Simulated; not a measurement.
The gradient vanishes at this geometry of H3OSi2 (charge +1) (point group C3v).

```xyz
6

Si     1.4925     0.0048    -0.0012
O      3.0061     0.0096    -0.0025
Si    -0.9618    -0.0031     0.0008
H     -1.1838     1.4093    -0.4050
H     -1.1766    -0.3587     1.4277
H     -1.1764    -1.0619    -1.0198
```
Charge +1, spin multiplicity 1.

### Question
A frequency calculation with PBE/def2-TZVP, restricted as run follows. What does it show?

### Answer
Minimum. Modes (cm⁻¹): 111, 111, 275, 479, 479, 741 (the lowest ones). Another start of this set ends 15.2 kcal/mol lower at this level ([O+]1=[SiH][SiH2]1; Cs).
